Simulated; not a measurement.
Results of a calculation; reference values are marked as such.
Rn, configuration [Rn] (the NIST ground configuration).

Code: a radial shooting solver on a logarithmic mesh with Libxc functionals. Model: Dirac Kohn-Sham, Slater X-alpha with alpha = 0.771, spin-unpolarised, spherical densities, finite nucleus; Fermi nuclear charge, rms radius 5.6915 fm.

Energy parts (eV):
| part | energy |
|---|---|
| total | -643651.10 |
| kinetic | 762453.12 |
| electron-nucleus | -1638983.85 |
| Hartree | 245587.39 |
| exchange | -12707.75 |

Orbitals (lengths in bohr, moments of r in powers of bohr; <r^-3> diverges for s and p1/2; r(90%) holds 90 % of the orbital's charge):
orbital  occ.  eigenvalue (eV)  <r^-3>       <r^4>  r(90%)      <r>
1s1/2       2        -98427.27       -   2.787e-07  0.0277  0.01505
2s1/2       2        -17930.32       -  0.00003901  0.0984  0.06251
2p1/2       2        -17273.60       -  0.00002266  0.0857  0.05098
2p3/2       4        -14516.50   27770  0.00003877  0.0981  0.06040
3s1/2       2        -4402.753       -    0.001396   0.239   0.1625
3p1/2       2        -4100.390       -    0.001195   0.231   0.1530
3p3/2       4        -3476.194    6696    0.001771   0.255   0.1701
3d3/2       4        -2978.397    1184    0.001141   0.229   0.1472
3d5/2       6        -2847.397   944.8    0.001281   0.236   0.1524
4s1/2       2        -1051.551       -     0.02953   0.510   0.3561
4p1/2       2        -917.3974       -     0.03057   0.516   0.3556
4p3/2       4        -760.0110    1699     0.04421   0.566   0.3908
4d3/2       4        -540.9818   277.0     0.04870   0.582   0.3913
4d5/2       6        -511.5710   215.5     0.05417   0.597   0.4023
4f5/2       6        -224.9341   50.27     0.06841   0.631   0.4023
4f7/2       8        -217.7863   47.41     0.07225   0.640   0.4080
5s1/2       2        -202.8166       -      0.6148    1.09   0.7667
5p1/2       2        -153.8007       -      0.7812    1.16   0.8074
5p3/2       4        -120.5232   355.8       1.166    1.28   0.8916
5d3/2       4         -49.8636   43.56       2.533    1.55    1.050
5d5/2       6         -45.3379   33.21       2.904    1.61    1.085
6s1/2       2         -22.0500       -       22.36    2.67    1.850
6p1/2       2         -10.5036       -       49.89    3.27    2.204
6p3/2       4          -6.7784   36.92       95.06    3.84    2.562

The highest occupied level is 6p3/2 at -6.778 eV. The electron density at the nucleus is 3.751e+06 e/bohr^3. Summed over all electrons, <r^2> = 74.87 bohr^2, which gives a Langevin (diamagnetic) susceptibility term of -59.3 x 10^-6 cm^3/mol. For comparison, the ionisation energy in NIST's Atomic Spectra Database is 10.749 eV (measured). In exact Kohn-Sham theory the highest level is minus the ionisation energy, but local and semilocal functionals leave it too shallow, through self-interaction and a potential that decays too fast; potentials with the right tail come closer. The density falls to 0.001 e/bohr^3 at r = 4.55 bohr.

The calculation behind this took 0.12 s of wall time on one thread (processor not recorded).
